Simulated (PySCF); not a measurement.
[Ce(NC)2]+: one run

[Ce(NC)2]+ (singlet in the valence; each metal's 4f electrons, 1 of them, lie in its core potential, out of spins and levels). PySCF 2.14.0, RKS PBE0, Ce lcecp-1-SVP with ECP47, N def2-SVP, C def2-SVP; non-relativistic Hamiltonian with scalar-relativistic core potentials where named; density fitting; no spin-orbit coupling. Purpose: level PBE0.

```python
mol = gto.M(atom='''
Ce    -1.16435    -0.40737     0.00000
N      0.05590     0.01956     1.80543
C      0.75155     0.26294     2.75432
N      0.05590     0.01956    -1.80543
C      0.75155     0.26294    -2.75432''',
    basis={'Ce': 'lcecp-1-SVP', 'N': 'def2-SVP', 'C': 'def2-SVP'},
    ecp={'Ce': 'lcecp-1-SVP'},
    charge=1, spin=0)
mf = dft.RKS(mol, xc='PBE0')
mf.grids.atom_grid = (75, 302)  # f atoms: unpruned, at least (60, 302)
mf = mf.density_fit()  # fitting sets: Ce AutoAux, N def2-universal-JKFIT, C def2-universal-JKFIT
mf.conv_tol = 1e-08; mf.max_cycle = 55
mf.kernel(dm0)  # dm0: converged density of the relaxed state
mf.nuc_grad_method().kernel()
```

Run from Python with OMP_NUM_THREADS=2; the lines above give its settings. Where DIIS fails, smearing, a level shift and second-order steps follow.
It took 3.3 s on 2 threads of Arm Neoverse V1, on a shared host, from an already converged density.

**Question.** Where do the frontier levels lie, over both spins?

**Answer.** HOMO -12.56 eV, LUMO -7.94 eV. The 4f levels lie in the core potential and are missing.

**Question.** What are the Mulliken charges and spins?

**Answer.** 
```
atom  charge (e)  spin (e)
 Ce1       1.681     0.000
  N2      -0.377     0.000
  C3       0.037     0.000
  N4      -0.377     0.000
  C5       0.037     0.000
```
The spin of the 4f electrons in the core isn't counted.

**Question.** What forces act on the atoms (eV/Å)?

**Answer.** 
```
Ce   0.31  0.11  0.00
N    0.09  0.03  0.16
C   -0.24 -0.08 -0.33
N    0.09  0.03 -0.16
C   -0.24 -0.08  0.33
```
Forces carry noise of the integration grid, about 0.01 to 0.03 eV/Å.

The geometry was relaxed with r2SCAN (Ce lcecp-1-SVP with ECP47, N def2-SVP, C def2-SVP).

An lcecp potential fixes the number of 4f electrons, so in runs with it no electron can move into or out of that shell.
